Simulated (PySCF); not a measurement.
# [Ra(OH)3]− at several levels of theory

Computed with PySCF 2.14.0 (density fitting, no spin-orbit coupling) at the geometry relaxed with PBE0:

```xyz
7
[Ra(OH)3]− (singlet)
Ra    0.0000    0.0000   -0.1485
O     2.4603    0.0000    0.1046
H     3.4025    0.0000    0.2860
O    -1.2302    2.1307    0.1046
H    -1.7013    2.9467    0.2860
O    -1.2301   -2.1307    0.1046
H    -1.7012   -2.9467    0.2860
```

| level | basis | state | HOMO (eV) | gap (eV) | charge on Ra1 (e) | dipole about the centre of mass (D) | largest force component (eV/Å) |
| --- | --- | --- | --- | --- | --- | --- | --- |
| PBE0 | Ra CRENBL with ECP78, O def2-SVP, H def2-SVP | singlet | -1.50 | 4.36 | 0.74 | 1.27 | 0.03 |
| TPSS | the same | singlet | -0.08 | 2.64 | 0.59 | 1.20 | 0.58 |
| BLYP | the same | singlet | 0.03 | 2.36 | 0.46 | 1.13 | 0.74 |

Charges are Mulliken's, which hang on the basis. The relaxation used the grid (50, 194), these runs (75, 302) or, all-electron (x2c bases, spin-free X2C Hamiltonian), (99, 590).

Q: What does PBE0 with Ra CRENBL with ECP78, O def2-TZVP, H def2-TZVP give here?

A: state singlet, HOMO (eV) -2.03, gap (eV) 4.93, charge on Ra1 (e) 1.25, dipole about the centre of mass (D) 1.50, largest force component (eV/Å) 0.47. Time: 9.6 s on 2 threads of Arm Neoverse V1, on a shared host, from free ions and atoms.

In the first row's basis the gap widens with exact exchange: 2.4 to 2.6 eV for BLYP, TPSS (none); 4.4 eV for PBE0 (a fixed share).

The highest filled level of some runs lies above zero, as often for anions with such functionals and bases.
